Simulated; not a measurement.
Reactions of CH6AlGa (`[AlH2][CH2][GaH2]`).

Program: an electronic-structure code. Geometries: PBE0-D4/def2-TZVP. ΔE: electronic, gas phase. CCSD(T)/CBS adds triple-zeta CCSD(T) − MP2 to the extrapolated MP2 energy (def2 sets, frozen cores). This one scheme is used for every species. Double bonds are as drawn, so ΔE can hold a change between cis and trans. DFT in def2-TZVPP. B3LYP here is the variant with VWN-RPA as its local correlation; programs differ in this. For Br, Ga, Se outer-core shells are correlated without core-valence functions, which leaves a few kJ/mol of doubt a bond. Scalar relativity is left out up to krypton. Each species was taken in one conformer, which may not be the lowest. Close contacts that the SMILES don't draw, and that count in the energies: S···Al 2.54 Å in `[AlH2][O]CS`; Se···Al 2.70 Å in `[AlH2][CH2][SiH2][SeH]`.

```
                                                                         reaction  CCSD(T)/CBS(def2) (eV)
      `[AlH2][CH2][GaH2]` + `CO/C=C(\O)Cl` → `[OH][GaH][CH2][AlH2]` + `CO/C=C/Cl`                   -1.58
                      `[AlH2][CH2][GaH2]` + `OCS` → `[AlH2][O]CS` + `[CH3][GaH2]`                   -1.46
                      `[AlH2][CH2][GaH2]` + `C=N` → `C=[N][AlH2]` + `[CH3][GaH2]`                   -0.57
   `[AlH2][CH2][GaH2]` + `F[SiH2][SiH3]` → `F[SiH]([SiH3])[CH2][AlH2]` + `[GaH3]`                   -0.08
                      `[AlH2][CH2][GaH2]` + SiH₄ → `[SiH3][CH2][GaH2]` + `[AlH3]`                    0.19
                      `[AlH2][CH2][GaH2]` + `C=N` → `C=[N][GaH2]` + `[CH3][AlH2]`                   -0.13
`[AlH2][CH2][GaH2]` + `OC[SiH2][SeH]` → `[AlH2][CH2][SiH2][SeH]` + `O[CH2][GaH2]`                       ?
      `[AlH2][CH2][GaH2]` + `O[SiH](S)Cl` → `S[SiH](Cl)[O][GaH2]` + `[CH3][AlH2]`                       ?
                `[AlH2][CH2][GaH2]` + `BCCBr` → `[AlH2][CH2]CBr` + `B[CH2][GaH2]`                       ?
                         `[AlH2][CH2][GaH2]` + HCl → `[Cl][GaH2]` + `[CH3][AlH2]`                   -1.16
```

(1) Fill in the missing values. (Best estimate.)

Largest T1 diagnostic: 0.017, for `C=[N][GaH2]`.

Answers

(1) The calculation gave: `[AlH2][CH2][GaH2]` + `OC[SiH2][SeH]` → `[AlH2][CH2][SiH2][SeH]` + `O[CH2][GaH2]`: -0.22 eV; `[AlH2][CH2][GaH2]` + `O[SiH](S)Cl` → `S[SiH](Cl)[O][GaH2]` + `[CH3][AlH2]`: -0.80 eV; `[AlH2][CH2][GaH2]` + `BCCBr` → `[AlH2][CH2]CBr` + `B[CH2][GaH2]`: -0.04 eV.

Wall times of runs on species here (2 to 13 atoms): PBE0-D4/def2-TZVPP single point (27 runs), 0.2 to 6 s each; PBE0-D4/def2-TZVP relaxation (27 runs), 0.65 s to 3 min each; CCSD(T)/def2-TZVPP single point (27 runs), 0.25 s to 5.5 min each; PBE0-D4/def2-TZVP vibrational analysis (21 runs), 1.5 s to 4.2 min each. They ran on 2 to 4 threads of various AMD EPYC, Arm Neoverse and Intel Xeon processors (where recorded). Some hosts were shared, and the program was a development build.
